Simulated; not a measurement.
Cf VII, 92 electrons, occupied as [Rn] 5f3 6d1 7s2 (not the ground configuration).

Calculated with a radial shooting solver on a logarithmic mesh with Libxc functionals: scalar-relativistic Kohn-Sham, PBE, spin-unpolarised, spherical densities, finite nucleus; Fermi nuclear charge, rms radius 5.84 fm (estimated from 0.836 A^(1/3) + 0.57 fm).

Energy parts (eV):
total: -895282.34
kinetic: 1082351.96
electron-nucleus: -2283142.52
Hartree: 319786.48
exchange-correlation: -14278.26

Orbitals (lengths in bohr, moments of r in powers of bohr; <r^-3> diverges for s and p1/2):
[
 {"orbital": "1s", "occ.": "2", "eigenvalue (eV)": "-135600.4", "<r>": "0.01240", "<r^-3>": "-"},
 {"orbital": "2s", "occ.": "2", "eigenvalue (eV)": "-26084.48", "<r>": "0.05199", "<r^-3>": "-"},
 {"orbital": "2p", "occ.": "6", "eigenvalue (eV)": "-21184.63", "<r>": "0.04936", "<r^-3>": "62440"},
 {"orbital": "3s", "occ.": "2", "eigenvalue (eV)": "-6806.922", "<r>": "0.1343", "<r^-3>": "-"},
 {"orbital": "3p", "occ.": "6", "eigenvalue (eV)": "-5466.264", "<r>": "0.1400", "<r^-3>": "15530"},
 {"orbital": "3d", "occ.": "10", "eigenvalue (eV)": "-4412.234", "<r>": "0.1278", "<r^-3>": "1622"},
 {"orbital": "4s", "occ.": "2", "eigenvalue (eV)": "-1882.988", "<r>": "0.2889", "<r^-3>": "-"},
 {"orbital": "4p", "occ.": "6", "eigenvalue (eV)": "-1445.825", "<r>": "0.3139", "<r^-3>": "4227"},
 {"orbital": "4d", "occ.": "10", "eigenvalue (eV)": "-1044.458", "<r>": "0.3245", "<r^-3>": "407.8"},
 {"orbital": "4f", "occ.": "14", "eigenvalue (eV)": "-633.8685", "<r>": "0.3151", "<r^-3>": "93.64"},
 {"orbital": "5s", "occ.": "2", "eigenvalue (eV)": "-517.1178", "<r>": "0.5865", "<r^-3>": "-"},
 {"orbital": "5p", "occ.": "6", "eigenvalue (eV)": "-376.3517", "<r>": "0.6600", "<r^-3>": "1096"},
 {"orbital": "5d", "occ.": "10", "eigenvalue (eV)": "-237.7473", "<r>": "0.7524", "<r^-3>": "91.36"},
 {"orbital": "5f", "occ.": "3", "eigenvalue (eV)": "-106.3993", "<r>": "0.9516", "<r^-3>": "13.94"},
 {"orbital": "6s", "occ.": "2", "eigenvalue (eV)": "-150.6083", "<r>": "1.193", "<r^-3>": "-"},
 {"orbital": "6p", "occ.": "6", "eigenvalue (eV)": "-109.9062", "<r>": "1.400", "<r^-3>": "247.4"},
 {"orbital": "6d", "occ.": "1", "eigenvalue (eV)": "-70.1600", "<r>": "1.757", "<r^-3>": "16.91"},
 {"orbital": "6f", "occ.": "0", "eigenvalue (eV)": "-38.3273", "<r>": "2.599", "<r^-3>": "1.978"},
 {"orbital": "7s", "occ.": "2", "eigenvalue (eV)": "-60.3668", "<r>": "2.348", "<r^-3>": "-"},
 {"orbital": "7p", "occ.": "0", "eigenvalue (eV)": "-47.7772", "<r>": "2.756", "<r^-3>": "68.12"},
 {"orbital": "7d", "occ.": "0", "eigenvalue (eV)": "-34.4693", "<r>": "3.429", "<r^-3>": "5.198"}
]

The highest occupied level is 7s at -60.367 eV. The density falls to 0.001 e/bohr^3 at r = 3.73 bohr.

Timing: the run behind this took 0.25 s of wall time on one thread (processor not recorded).
